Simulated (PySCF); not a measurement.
A series of derivatives of C#C[SiH2]S[SiH](C)C

Parent skeleton `[CH:1]#[C:2][SiH2:3][S:4][SiH:5]([CH3:6])[CH3:7]`; one hydrogen on atom 6 is replaced by X. Hydrogens on one atom are averaged.

Gas phase, non-relativistic Hamiltonian, one computed conformer, equivalent nuclei averaged. PBE0/pcSseg-1 with gauge-including orbitals; GFN2-xTB structure; PySCF.

References, each an isolated molecule treated in the same way: 13C, 29Si, 1H against TMS; 33S against CS2.

Parent (X = H): C1 106.4, C2 89.7, Si3 -61.7, S4 -244.4, Si5 0.0, C6 2.2, C7 2.2, H(C1) 2.13, H(Si3) 5.02 ppm. Effects are Δδ = δ(X) − δ(H), positive for deshielding.

Known members:
```json
{"X": "OSiH3", "C1": "-2.5", "C2": "-1.1", "Si3": "+5.2", "S4": "-37.0", "Si5": "-3.8", "C6": "+60.5", "C7": "-5.7", "H(C1)": "-0.10", "H(Si3)": "+0.19"}
{"X": "CH3", "C1": "+0.6", "C2": "-4.3", "Si3": "+2.8", "S4": "-55.5", "Si5": "+3.1", "C6": "+9.3", "C7": "-5.4", "H(C1)": "+0.02", "H(Si3)": "+0.07"}
```

Four more derivatives gave (Δδ, ppm):
```csv
compound,C1,C2,Si3,S4,Si5,C6,C7,H(C1),H(Si3)
1,+1.3,-6.0,+4.9,-28.0,+3.7,+40.0,+0.7,+0.06,+0.04
2,+0.4,-4.5,+3.9,-41.3,+0.8,+19.3,-4.1,+0.04,+0.08
3,+0.9,-0.8,+4.4,-1.6,+5.5,+28.1,-3.8,+0.08,+0.06
4,-0.4,-0.4,+2.7,-16.1,-4.4,+26.8,-2.5,-0.02,-0.01
```

**Question.** Their substituents are C2H5, CHO, COOH, vinyl. Which is which?

**Answer.** 1: X = CHO (C#C[SiH2]S[Si@@H](C)CC=O); 2: X = C2H5 (C#C[SiH2]S[Si@H](C)CCC); 3: X = COOH (C#C[SiH2]S[Si@H](C)CC(=O)O); 4: X = vinyl (C#C[SiH2]S[Si@H](C)CC=C).

Run times: 7 timed runs behind this (PBE0/pcSseg-1 NMR shielding; inputs of 17 to 23 atoms) needed 59 s to 2 min of wall time each (median 95 s), on one thread of Arm Neoverse N1. The hosts were shared with other jobs.
